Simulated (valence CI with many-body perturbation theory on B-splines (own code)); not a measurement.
**Bk XCIII: calculated level list**

Calculated by configuration interaction combined with many-body perturbation theory (CI+MBPT): three valence electrons over a frozen Dirac-Fock core [He], radial functions for each j: 11 s, 11 p, 10 d, 8 f, 5 g, 2 h, with the one-electron correlation potential Σ1 (screened to all orders), the two-electron term Σ2, the three-electron term Σ3, Breit, model QED; selected single and double excitations, second order for the rest, scaled by the run's own slope (own B-spline code, finite nucleus).

No measured spectrum was set against this ion. As an estimate, large intervals hold to a few tenths of a per cent, small ones and those within an open d or f shell to about a per cent.

Levels 136 to 180 of 201, with energies above the lowest level, (2s^2 2p1/2) J=1/2. "Leading %" is the weight of the configuration and term that name the level; weights of strongly mixed levels are sums over their largest components and can fall short. In the jj column 3d3/2^4 stands for four electrons in 3d with j = 3/2.

```csv
No.,Configuration,Term,J,E (× 10³ cm⁻¹),Leading %,Leading jj,g
136,2s2p4f,²G,9/2,234400,43,2s 2p1/2 4f7/2 (98 %),1.154
137,2s2p4f,²F,7/2,234400,30,2s 2p1/2 4f7/2 (98 %),1.130
138,2s2p4f,²D,5/2,234410,41,2s 2p1/2 4f7/2 (98 %),1.096
139,2p²4p,²P°,3/2,235870,37,2p1/2^2 4p3/2 (98 %),1.318
140,2p²4d,²D,3/2,236060,44,2p1/2^2 4d3/2 (98 %),0.783
141,2p²4d,²D,5/2,237380,38,2p1/2^2 4d5/2 (99 %),1.186
142,2p²4f,²F°,5/2,237430,43,2p1/2^2 4f5/2 (99 %),0.842
143,2p²4f,²F°,7/2,238030,39,2p1/2^2 4f7/2 (99 %),1.129
144,2s²5s,²S,1/2,249180,99,2s^2 5s (99 %),1.989
145,2s²5p,²P°,1/2,249390,99,2s^2 5p1/2 (99 %),0.652
146,2s2p5s,⁴P°,1/2,251500,73,2s 2p1/2 5s (100 %),2.117
147,2s2p5p,⁴D,1/2,251690,62,2s 2p1/2 5p1/2 (100 %),0.488
148,2s2p5s,⁴P°,3/2,251810,55,2s 2p1/2 5s (97 %),1.487
149,2s2p5s,²P°,1/2,251860,84,2s 2p1/2 5s (100 %),0.868
150,2s2p5p,⁴D,3/2,252000,37,2s 2p1/2 5p1/2 (97 %),1.041
151,2s²5p,²P°,3/2,252050,95,2s^2 5p3/2 (95 %),1.330
152,2s2p5p,⁴P,1/2,252080,38,2s 2p1/2 5p1/2 (100 %),1.608
153,2s²5d,²D,3/2,252170,96,2s^2 5d3/2 (96 %),0.796
154,2s²5d,²D,5/2,252820,99,2s^2 5d5/2 (99 %),1.191
155,2s²5f,²F°,5/2,252880,99,2s^2 5f5/2 (99 %),0.847
156,2s²5f,²F°,7/2,253190,99,2s^2 5f7/2 (99 %),1.134
157,2s²5g,²G,7/2,253200,99,2s^2 5g7/2 (99 %),0.879
158,2s²5g,²G,9/2,253380,99,2s^2 5g9/2 (99 %),1.102
159,2s2p5p,⁴P,3/2,254360,29,2s 2p1/2 5p3/2 (100 %),1.343
160,2s2p5d,⁴F°,3/2,254460,53,2s 2p1/2 5d3/2 (100 %),0.729
161,2s2p5p,²P,1/2,254690,44,2s 2p1/2 5p3/2 (99 %),1.379
162,2s2p5p,²D,5/2,254690,43,2s 2p1/2 5p3/2 (100 %),1.292
163,2s2p5p,²D,3/2,254690,37,2s 2p1/2 5p3/2 (100 %),1.283
164,2s2p5d,²F°,5/2,254780,38,2s 2p1/2 5d3/2 (100 %),0.975
165,2s2p5d,²D°,3/2,254800,28,2s 2p1/2 5d3/2 (100 %),0.977
166,2s2p5d,⁴D°,1/2,254810,51,2s 2p1/2 5d3/2 (100 %),0.486
167,2s2p5d,⁴D°,5/2,255130,26,2s 2p1/2 5d5/2 (100 %),1.211
168,2s2p5f,⁴G,5/2,255180,43,2s 2p1/2 5f5/2 (100 %),0.845
169,2s2p5d,²F°,7/2,255460,43,2s 2p1/2 5d5/2 (100 %),1.206
170,2s2p5d,²F°,5/2,255470,33,2s 2p1/2 5d5/2 (100 %),1.173
171,2s2p5d,²P°,3/2,255470,39,2s 2p1/2 5d5/2 (100 %),1.163
172,2s2p5f,⁴F,7/2,255490,28,2s 2p1/2 5f7/2 (98 %),1.135
173,2s2p5g,⁴H°,7/2,255490,41,2s 2p1/2 5g7/2 (100 %),0.879
174,2s2p5f,²G,7/2,255510,45,2s 2p1/2 5f5/2 (98 %),0.965
175,2s2p5f,⁴G,5/2,255510,31,2s 2p1/2 5f5/2 (100 %),0.896
176,2p²5s,⁴P,1/2,255510,44,2p1/2^2 5s (98 %),1.984
177,2s2p5f,⁴F,3/2,255520,45,2s 2p1/2 5f5/2 (100 %),0.688
178,2s2p5g,⁴F°,9/2,255670,26,2s 2p1/2 5g9/2 (100 %),1.102
179,2p²5p,²P°,1/2,255680,47,2p1/2^2 5p1/2 (98 %),0.651
180,2s2p5f,²G,9/2,255810,43,2s 2p1/2 5f7/2 (100 %),1.158
```

Where two levels of one J and parity lie close, their mixing, g and order are uncertain.

Timing: the run behind this took 1.8 min (wall time) on one thread of Intel Xeon Platinum 8259CL (Skylake/Cascade Lake). The host was shared with other jobs, which can slow a run.
